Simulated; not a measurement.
# Cost against result

The pair of C₂H₃N (SMILES CC#N, atoms 1–6) and SiH₄ (SMILES [SiH4], atoms 7–11), both closed shells, in one local arrangement (a lower one may exist), relaxed at PBE0-D4/def2-TZVP:

```xyz
11
angstrom
C -0.0100 0.0946 -1.4856
C -0.0181 0.2451 -2.9268
N -0.0244 0.3645 -4.0695
H 0.8157 0.6624 -1.0538
H -0.9476 0.4615 -1.0648
H 0.1081 -0.9567 -1.2186
Si 0.0152 -0.1747 2.3694
H 0.1914 -1.5107 1.7444
H 1.1186 0.7173 1.9294
H 0.0322 -0.3046 3.8465
H -1.2813 0.4012 1.9292
```

Interaction energies are counterpoise-corrected; the time is that of the whole pair.

Basis: as named in each row; cores frozen in the correlated methods. B3LYP uses VWN-RPA correlation. Extrapolation: Hartree–Fock as exp(−7.88 √X), correlation as X^−2.97.

Times are rough, for one single point on 4 threads of a shared host (AMD EPYC 9R45).

The estimate by CCSD(T) at an estimated basis limit (MP2 extrapolated from triple and quadruple zeta, plus CCSD(T) − MP2 in triple zeta) is -0.031 eV.

```
   method        basis  time (s)  interaction energy (eV)  method less estimate
       HF       STO-3G   under 1                    0.021                 0.053
   PBE-D4       STO-3G   under 1                   -0.027                 0.004
    SPW92     def2-SVP   under 1                   -0.045                -0.014
 B3LYP-D4        6-31G   under 1                   -0.027                 0.005
   PBE-D4     def2-SVP   under 1                   -0.038                -0.006
  PBE0-D4     def2-SVP   under 1                   -0.033                -0.001
revPBE-D4  def2-TZVPPD   under 1                   -0.033                -0.002
   PBE-D4  def2-TZVPPD   under 1                   -0.040                -0.009
  BLYP-D4  def2-TZVPPD   under 1                   -0.023                 0.008
  wB97M-V     def2-SVP   under 1                   -0.024                 0.007
  CCSD(T)     def2-SVP   under 1                   -0.004                 0.028
 B3LYP-D4  def2-TZVPPD         1                   -0.028                 0.003
  PBE0-D4  def2-TZVPPD         1                   -0.035                -0.004
 HSE06-D4  def2-TZVPPD         1                   -0.035                -0.004
r2SCAN-D4  def2-TZVPPD         1                   -0.025                 0.006
   B2PLYP  def2-TZVPPD         2                    0.002                 0.033
  wB97X-V  def2-TZVPPD         2                   -0.030                 0.001
   B97M-V  def2-TZVPPD         3                   -0.025                 0.006
  wB97M-V  def2-TZVPPD         3                   -0.027                 0.005
      MP2  def2-QZVPPD         8                   -0.028                 0.004
  CCSD(T)  def2-TZVPPD        38                   -0.026                 0.005
```

The T1 diagnostic stays at or below 0.013.
